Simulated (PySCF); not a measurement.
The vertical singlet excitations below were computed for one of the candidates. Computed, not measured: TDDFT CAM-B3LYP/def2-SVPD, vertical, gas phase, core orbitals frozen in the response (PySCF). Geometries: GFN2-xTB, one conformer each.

```json
{"state": "S1", "λ (nm)": "177.7", "f": "0.048"}
{"state": "S2", "λ (nm)": "172.3", "f": "0.376"}
{"state": "S3", "λ (nm)": "159.7", "f": "0.0010"}
{"state": "S4", "λ (nm)": "158.9", "f": "0.021"}
{"state": "S5", "λ (nm)": "155.7", "f": "0.0068"}
{"state": "S6", "λ (nm)": "153.5", "f": "0.036"}
{"state": "S7", "λ (nm)": "152.5", "f": "0.061"}
{"state": "S8", "λ (nm)": "150.1", "f": "0.023"}
```

Orbital energies (eV): HOMO-3 -11.16, HOMO-2 -9.77, HOMO-1 -9.43, HOMO -8.39, LUMO 1.39, LUMO+1 1.60, LUMO+2 1.91.

Task: Which candidate is it? All have the formula C7H12.
A. `C1C[C@H]2C[C@@H](C1)C2`
B. `C=C(C)CC1CC1`
C. `C1C[C@H]2CC[C@@H]1C2`
D. `C#CCCC(C)C`

Result: B. Its S1 lies at 6.98 eV; the nearest of the others has S1 at 6.67 eV. S1 is HOMO→LUMO (69%), HOMO→LUMO+3 (12%), HOMO→LUMO+1 (12%). Löwdin shares by element: HOMO carbon 80% or more (atoms not listed hold the other 20%); LUMO carbon 34% or more, hydrogen 8% or more (atoms not listed hold the other 57%). At the same level the other candidates give, for their lowest levels:
- `C#CCCC(C)C`: 186 nm (f 0.000); 179 nm (f 0.002); 179 nm (f 0.001); 164 nm (f 0.033); 163 nm (f 0.050); T1 5.53 eV; HOMO -9.06, LUMO 1.31 eV
- `C1C[C@H]2CC[C@@H]1C2`: 155 nm (f 0.000); 147 nm (f 0.002); 141 nm (f 0.000); 140 nm (f 0.043); 139 nm (f 0.000); T1 7.83 eV; HOMO -9.52, LUMO 1.35 eV
- `C1C[C@H]2C[C@@H](C1)C2`: 159 nm (f 0.000); 154 nm (f 0.028); 150 nm (f 0.015); 148 nm (f 0.009); 147 nm (f 0.008); T1 7.61 eV; HOMO -9.23, LUMO 1.37 eV

The values belong to the conformer `[CH2:1]=[C:2]([CH3:3])[CH2:4][CH:5]1[CH2:6][CH2:7]1`: C1–C2–C4–C5 -111°, C2–C4–C5–C6 -93°.
Triplets come from the Tamm–Dancoff approximation.

Run times: 4 timed runs behind this (TDDFT CAM-B3LYP/def2-SVPD; inputs of 19 atoms) took 51 to 95 s of wall time each, on one thread (processor not recorded).
